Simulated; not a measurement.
Exchange energies: the exact (Fock) value of the Kohn-Sham orbitals and density-functional approximations, in hartree. Species: Ba [Xe] 6s2; Ar3+ [Ne] 3s2 3p3; Eu+ [Xe] 4f7 6s1. All-electron calculation, non-relativistic Kohn-Sham, LDA (Slater exchange, Perdew-Wang correlation), spin-polarised, spherical densities, point nucleus. Program: a radial shooting solver on a logarithmic mesh with Libxc functionals. Every spin shell is full or empty, so the densities are truly spherical. Functionals are evaluated on that one density, not self-consistently.

functional        Ba      Ar3+       Eu+
exact       -188.973  -28.9706  -230.122
LDA          -180.21   -26.720   -220.48
PW86         -188.54   -29.101   -229.80
OPTX         -191.50   -29.001   -234.01
WC           -187.45   -28.522   -228.77
AM05         -180.76   -26.998   -221.07
SOGGA        -184.85   -27.968   -225.75
G96          -189.67   -29.002   -231.41
EV93         -188.27   -29.290   -229.48
APBE         -189.54   -29.135   -231.12
SCAN         -189.22   -29.049   -230.63
r2SCAN       -188.70   -28.969   -230.04
Tao-Mo       -187.42   -28.915   -228.54
TASK         -184.78   -28.110   -225.57
MVS          -189.04   -28.901   -230.48

Cost: 3 timed runs behind this took 0.27 to 0.6 s of wall time each, on one thread (processor not recorded).
